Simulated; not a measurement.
Isolated molecules relaxed with PBE0-D4/def2-TZVP; ΔE leaves out vibrations. CBS: MP2 limit from def2 TZ/QZ plus the TZ coupled-cluster correction, frozen cores. DFT in def2-TZVPP. B3LYP here is the variant with VWN-RPA as its local correlation; programs differ in this. For Ga outer-core shells are correlated without core-valence functions, which leaves a few kJ/mol of doubt a bond. Scalar relativity is left out up to krypton. Each species was taken in one conformer, which may not be the lowest.

Reaction (redistribution): `C[O][Ga]([OH])[SH]` + `[OH][GaH][OH]` → `C[O][Ga]([OH])[OH]` + `[OH][GaH][SH]`

```tsv
level	ΔE (kJ/mol)
PBE-D4	7.1
B3LYP-D4	6.7
r2SCAN	6.1
HF/def2-TZVPP	2.0
CCSD/def2-TZVPP	4.4
MP2/def2-QZVPP	6.2
HF/CBS(def2)	2.3
CCSD/CBS(def2)	5.1
```

Question: What does CCSD(T)/CBS give? (An estimate is asked.)

Answer: the program gave: +5.8 kJ/mol. The listed levels differ from it by 1.3, 0.9, 0.3, -3.8, -1.4, 0.4, -3.5, -0.7 kJ/mol.

Largest T1 diagnostic among the species: 0.015.

In def2-TZVPP, CCSD(T) changes the Hartree–Fock value by +3.1 kJ/mol (the triples alone add +0.7 kJ/mol) and MP2 changes it by +3.6 kJ/mol.

CCSD(T)/CBS has its own doubt, a few kJ/mol and more with outer-core shells, so smaller differences from it don't rank the levels.

Wall times of runs on species here (6 to 10 atoms): PBE-D4/def2-TZVPP single point (4 runs), 1 to 3.9 s each; PBE0-D4/def2-TZVP vibrational analysis (2 runs), 31 to 51 s each. They ran on 2 to 4 threads of AMD EPYC 7R13 or Arm Neoverse V1 (where recorded). Some hosts were shared with other jobs. The program was a development build.
